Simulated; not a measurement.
PBE against PBE0 for [B3H5N3]+. Each level is taken at its own relaxed geometries (where no basis is named, def2-TZVP; DFT functionals carry a dispersion term only where D3 is named).

The structure compared is the lowest at PBE0 among those that both levels reach and that pass the checks made (modes over 15 cm⁻¹, clear bonding, no singlet with degenerate open orbitals and, where defined, T1 under 0.022 for singlets or 0.03 for open shells and <S²> within 0.1 of the pure value). Its geometry at PBE0:

```xyz
11

B     -0.4362     1.2721    -0.1052
N     -1.5280     0.5338     0.1007
B     -1.0435    -0.8655     0.2159
N      0.3608    -1.0520     0.0870
B      1.3640    -0.0693    -0.1386
N      0.8879     1.3329    -0.2551
H     -2.5059     0.7693     0.1777
H     -1.8317    -1.7283     0.4039
H      0.6879    -2.0061     0.1659
H      2.5231    -0.2881    -0.2372
H      1.5215     2.1013    -0.4151
```
Charge +1, spin multiplicity 1.

```
quantity                                                PBE  r2SCAN  B3LYP (VWN5)   PBE0  PBE − PBE0
----------------------------------------------------  -----  ------  ------------  -----  ----------
triplet above singlet (kcal/mol)                       71.2    70.2          73.9   74.7        -3.5
mean B–H bond of the singlet (Å)                      1.190   1.183         1.180  1.184      +0.006
shortest N–B bond of the singlet (Å)                  1.343   1.336         1.336  1.334      +0.009
longest N–B bond of the singlet (Å)                   1.495   1.490         1.493  1.485      +0.009
mean N–H bond of the singlet (Å)                      1.018   1.011         1.011  1.010      +0.009
highest mode of the singlet (cm⁻¹)                     3541    3622          3609   3650        -108
harmonic zero-point energy of the singlet (kcal/mol)  49.74   51.03         51.11  51.29       -1.55
```

Energy differences are electronic, without zero-point terms. Open shells are unrestricted. Singlets are unrestricted at PBE, r2SCAN, B3LYP (VWN5), PBE0. Only some starts were tried; other isomers or loose complexes may lie lower. Modes are matched by rank, not by symmetry. The multiplicity alone is fixed; the levels may sit in different spatial states. 

PBE0 is itself an approximate functional, so these are differences between two approximations. Differences are taken before rounding.
Like structures have the same bonds, angles within 12° and torsions within 30°; open shells and d-metal species must also agree within 0.045 Å and 12 % in the top mode, and such a diatomic may not be both longer by over 0.015 Å and stiffer by over 3 % at one level, to screen out the grossest mismatches of electronic state.
Bonds are judged by distance (1.2 times the sum of covalent radii, 1.32 for bridging hydrogen, 1.5 where pieces are held stiffly; atoms across a flat four-ring of two O, N, S or halogen bridges, and doubly bridged s-block atoms, are not joined).
